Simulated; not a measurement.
Computed with an electronic-structure code.

A structure relaxed at PBE0-D4/def2-TZVP, charge 0, multiplicity 1:

Cartesian coordinates in Å:
```
C -1.001 0.252 1.284
B -0.047 0.175 0.051
C 0.311 1.460 -0.760
Si 0.686 -1.637 -0.501
H -1.557 -0.659 1.513
H -0.326 0.413 2.142
H -1.681 1.109 1.269
H 1.327 1.480 -1.161
H -0.347 1.434 -1.644
H 0.097 2.399 -0.242
H -0.380 -2.372 -1.248
H 1.885 -1.576 -1.386
H 1.033 -2.477 0.683
```

(1) Give its formula and SMILES.

(2) Point group (tolerance 0.08 Å, 0.16 Å for H)?

(3) Summarise the bond lengths by kind.

Results:

(1) C2H9BSi, `CB(C)[SiH3]`.

(2) C1.

(3) 2 × B–C 1.561 Å; 6 × C–H 1.092 to 1.103 Å; 1 × B–Si 2.032 Å; 3 × H–Si 1.491 to 1.495 Å.

Wall-clock times of runs on this molecule (13 atoms): PBE0-D4/def2-TZVP relaxation, 44 s; PBE0-D4/def2-TZVP vibrational analysis, 1.8 min. They ran on 4 threads of Arm Neoverse V2. The hosts were shared, and the program was a development build.
